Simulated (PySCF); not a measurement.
This PySCF input asks for the NMR shieldings of `[SiH2]([N]([GeH2][CH2][SiH3])[SiH3])P`, CH$_{14}$GeNPSi$_{3}$; the geometry comes from GFN2-xTB.

```python
import basis_set_exchange as bse
import numpy as np
from pyscf import gto, dft
from pyscf.prop import nmr

atoms = """
Si   -2.315752    1.118297   -0.250609
C    -2.093588   -0.572448    0.589360
Ge   -0.272166   -0.862439    1.275055
N     0.957457   -0.743589   -0.101790
Si    0.895517   -1.992347   -1.306428
Si    1.820015    0.700890   -0.480707
P     1.371022    2.272162    1.039122
H    -2.053337    2.191234    0.709574
H    -1.427314    1.221187   -1.411884
H    -3.709573    1.197198   -0.710485
H    -2.793600   -0.672385    1.418375
H    -2.319405   -1.370802   -0.118290
H     0.158219    0.106092    2.347338
H    -0.091733   -2.269663    1.817772
H     2.244107   -2.122076   -1.850783
H    -0.049937   -1.624135   -2.367460
H     0.455049   -3.215997   -0.635673
H     1.403589    1.256534   -1.777166
H     3.249741    0.363621   -0.539503
H     2.240625    3.186413    0.478431
H     2.322143    1.849194    1.947835
"""
names = dict.fromkeys(["Si", "C", "Ge", "N", "P", "H"], "pcSseg-1")
basis = {el: gto.basis.parse(bse.get_basis(n, elements=[el], fmt="nwchem")) for el, n in names.items()}
mol = gto.M(atom=atoms, basis=basis, charge=0, verbose=0)
mf = dft.RKS(mol, xc="PBE0")
mf.grids.level = 2
mf.grids.alignment = dft.numint.BLKSIZE   # the property module wants whole blocks of grid points
mf.conv_tol = 1e-9
mf.kernel()

calc = nmr.RKS(mf)   # GIAO
C = mf.mo_coeff
Co = C[:, mf.mo_occ > 0]
resp = mf.gen_response(singlet=True, hermi=2)
def vind(x):   # induced exchange potential for any number of trial vectors
    d = np.einsum("pi,xij,qj->xpq", C, 2 * x.reshape(-1, C.shape[1], Co.shape[1]), Co, optimize=True)
    return np.einsum("xpq,pi,qj->xij", resp(d - d.transpose(0, 2, 1)), C, Co, optimize=True).ravel()
mo1, _ = nmr.rhf.solve_mo1(calc, with_cphf=vind)
sigma = calc.kernel(mo1)
for i, s in enumerate(sigma):   # ppm
    print("%2d %-2s %9.2f" % (i, mol.atom_pure_symbol(i), np.trace(s) / 3))
```

Q: What are the results?

A: 
```
 0 Si    423.09
 1 C     192.24
 2 Ge   1373.32
 3 N     269.86
 4 Si    397.91
 5 Si    377.68
 6 P     610.60
 7 H      27.28
 8 H      27.66
 9 H      27.46
10 H      31.83
11 H      31.33
12 H      26.60
13 H      26.72
14 H      26.92
15 H      26.94
16 H      26.97
17 H      26.46
18 H      26.08
19 H      30.74
20 H      30.41
```

These numbers come from an equivalent density-fitted implementation of the same equations, which agrees with the script to about 0.01 ppm for H and up to a few tenths of a ppm for heavy atoms, so last digits may differ.

Relativistic effects, spin–orbit coupling among them, are left out; they matter for Ge and for the light atoms bonded to it.

Size and cost of the density-fitted run: 241 basis functions, 69 s wall time on 1 thread of an Arm Neoverse V1, shared host.
